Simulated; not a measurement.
Calculated with an electronic-structure code (gas phase, PBE0-D4/def2-TZVP geometries, no zero-point term in ΔE). CCSD(T)/CBS is the MP2 limit (def2-TZVPP, def2-QZVPP) plus CCSD(T) − MP2 in def2-TZVPP, frozen cores. Double bonds are as drawn, so ΔE can hold a change between cis and trans. DFT in def2-TZVPP. Elements past krypton have def2 core potentials. For Br, Ge, Hf outer-core shells are correlated without core-valence functions, which leaves a few kJ/mol of doubt a bond. Scalar relativity is left out up to krypton.

Consider the redistribution: `[F][Hf]([F])([Cl])[Br]` + `F/C=[CH]/[GeH3]` → `[F][Hf]([F])([F])[Cl]` + `[GeH3]/[CH]=C\Br`.

```csv
level,ΔE (kcal/mol)
B2PLYP,-8.4
SCS-MP2/def2-TZVPP,-9.7
SCS-MP2/def2-QZVPP,-10.0
MP2/CBS(def2),-10.5
```

(1) What does CCSD(T)/CBS give? (Best estimate.)

Largest T1 diagnostic among the species: 0.016.

## Answers

(1) The program gave: -8.9 kcal/mol. The listed levels differ from it by 0.5, -0.8, -1.1, -1.6 kcal/mol.

The D4 term adds −1.1 kcal/mol with B3LYP and −0.5 kcal/mol with PBE0; it sums over pairs of atoms, weighted by their polarisabilities, and B3LYP, whose exchange is more repulsive, gets the larger term. From PBE to PBE0 (25 % exact exchange), in def2-TZVPP and without D4, ΔE moves by +1.6 kcal/mol.

B3LYP here is the variant with VWN-RPA as its local correlation; programs differ in this.

CCSD(T)/CBS has its own doubt, a few kJ/mol and more with outer-core shells, so smaller differences from it don't rank the levels.

Wall-clock times of runs on species here (5 to 9 atoms): PBE0-D4/def2-TZVPP single point (4 runs), 1.6 to 3.9 s each; MP2/def2-QZVPP single point (4 runs), 5.5 to 24 s each; PBE0-D4/def2-TZVP vibrational analysis (2 runs), 42 s to 2.4 min each; CCSD(T)/def2-TZVPP single point (4 runs), 70 s to 3.1 min each. They ran on 4 threads of Arm Neoverse V2 or Intel Xeon Platinum 8259CL. The hosts were shared with other jobs. The program was a development build.
